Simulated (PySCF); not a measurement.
Here is a job for PySCF.
```python
from pyscf import gto, scf, dft, solvent

mol = gto.Mole()
mol.atom = '''
    O     1.39719664   -0.49191128    0.00502636
    B     0.21035898   -0.07406112    0.00075676
    O    -0.98571404   -0.94172050   -0.01182380
    O    -0.17838640    1.35156556    0.00763599
    H    -1.78424660   -0.41233325    0.00450589
    H    -1.13231782    1.43916864   -0.01499811
'''
mol.basis = 'cc-pvdz'
mol.charge = -1
mol.verbose = 4
mol.build()

mf = dft.RKS(mol)
mf.xc = 'b3lyp'
mf = mf.PCM()
mf.with_solvent.method = 'IEF-PCM'
mf.with_solvent.eps = 78.3553
mf.kernel()
```

### Question
What does this run give for the Mulliken (on the basis functions themselves) charges in atom order, number of basis functions, total energy, HOMO energy, nuclear repulsion energy?

### Answer

```
Property                                                                                                              Result
------------------------------------------------------------------  --------------------------------------------------------
Mulliken (on the basis functions themselves) charges in atom order  O1 -0.44, B2 -0.16, O3 -0.32, O4 -0.32, H5 0.12, H6 0.12
number of basis functions                                                                                                 66
total energy                                                                                                    -252.0022 Eh
HOMO energy                                                                                                         -5.44 eV
nuclear repulsion energy                                                                                         105.2635 Eh
```
